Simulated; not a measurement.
`C[SiH2][SiH](C)F` + H–F → `C[SiH](F)[SiH2]F` + CH₄ at 298.15 K and 1 bar (ligand exchange at the Si–C bond).

Calculated with an electronic-structure code (gas phase, PBE0-D4/def2-TZVP geometries, no zero-point term in ΔE). CCSD(T)/CBS is the MP2 limit (def2-TZVPP, def2-QZVPP) plus CCSD(T) − MP2 in def2-TZVPP, frozen cores. This one scheme is used for every species. Each species was taken in one conformer, which may not be the lowest.

```csv
species,CCSD(T)/CBS energy (Eh),H − E (kJ/mol),S (J/(mol·K))
`C[SiH2][SiH](C)F`,-759.55623,294.8,389.2
H–F,-100.39570,33.5,173.6
`C[SiH](F)[SiH2]F`,-819.53717,203.6,373.5
CH₄,-40.46206,127.4,186.2
```

H − E and S are ideal-gas, rigid-rotor, harmonic terms from PBE0-D4/def2-TZVP, for one conformer and one mirror image of each species. 1 Eh = 2625.50 kJ/mol, R = 8.31446 J/(mol·K).

Problem. By hand: ΔE, ΔH, ΔS and ΔG.

Solution. ΔE = (-819.53717) + (-40.46206) − (-759.55623) − (-100.39570) = -0.04730 Eh = -124.2 kJ/mol. Δ(H − E) = 203.6 + 127.4 − 294.8 − 33.5 = 2.7, so ΔH = -121.5 kJ/mol. ΔS = 373.5 + 186.2 − 389.2 − 173.6 = -3.1 J/(mol·K). ΔG = -121.5 − 298.15 × (-3.1)/1000 = -120.6 kJ/mol.

Problem. By hand: the equilibrium constant, and the temperature at which ΔG would vanish if ΔH and ΔS stayed fixed.

Solution. log₁₀ K = −ΔG/(RT ln 10) = 21.1. ΔG = 0 at ΔH/ΔS = 39194 K, far beyond where these terms or the molecules hold.

The number of gas molecules stays the same, so ΔS is small and ΔH decides. A doubt of 5 kJ/mol in ΔE shifts log₁₀ K by 0.9 here. Other conformers and mirror images would add mixing entropy, several J/(mol·K) or more a flexible species. Modes under 60 cm⁻¹, often nearly free rotors, make the harmonic entropy too high. These are equilibria of isolated gas molecules and say nothing of rates. Largest T1 diagnostic: 0.012 (customary marks: 0.02 for closed shells, 0.045 for open ones).

Wall-clock times of runs on species here (2 to 14 atoms): PBE0-D4/def2-TZVPP single point (4 runs), 0.15 to 2.9 s each on 2 to 4 threads; PBE0-D4/def2-TZVP relaxation (4 runs), 0.76 to 21 s each on 2 to 4 threads; MP2/def2-QZVPP single point (2 runs), 14 to 20 s each on 4 threads; CCSD(T)/def2-TZVPP single point (4 runs), 0.25 s to 4.3 min each on 2 to 4 threads. They ran on AMD EPYC 9R45 or Arm Neoverse V1 (where recorded). Some hosts were shared, so the times are rough. The program was a development build.
